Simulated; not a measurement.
Sm2+, 60 electrons, occupied as [Xe] 4f6 (the NIST ground configuration). Method: Dirac Kohn-Sham, Wu-Cohen GGA, spin-unpolarised, spherical densities, finite nucleus; open shells fill j = l - 1/2 first; Fermi nuclear charge, rms radius 5.0819 fm; computed with a radial shooting solver on a logarithmic mesh with Libxc functionals.

Spin-orbit splittings of the eigenvalues, e(l+1/2) - e(l-1/2), with zeta = 2 splitting/(2l+1) and mean radii in bohr:

| shell | occ. | splitting (eV) | zeta (eV) | <r> j=l-1/2 | <r> j=l+1/2 |
|---|---|---|---|---|---|
| 2p | 6 | 602.9 | 401.9 | 0.08073 | 0.08735 |
| 3p | 6 | 122.1 | 81.37 | 0.2442 | 0.2570 |
| 3d | 10 | 26.51 | 10.60 | 0.2286 | 0.2326 |
| 4p | 6 | 26.81 | 17.87 | 0.5934 | 0.6225 |
| 4d | 10 | 4.785 | 1.914 | 0.6653 | 0.6758 |
| 4f | 6 | 0.5419 | 0.1548 | 0.9878 | 1.004 |
| 5p | 6 | 3.574 | 2.382 | 1.585 | 1.676 |
| 5d | 0 | 0.2833 | 0.1133 | 2.511 | 2.558 |
| 6p | 0 | 0.4820 | 0.3214 | 4.239 | 4.420 |

Time and hardware: the calculation behind this took 0.16 s of wall time on one thread (processor not recorded).
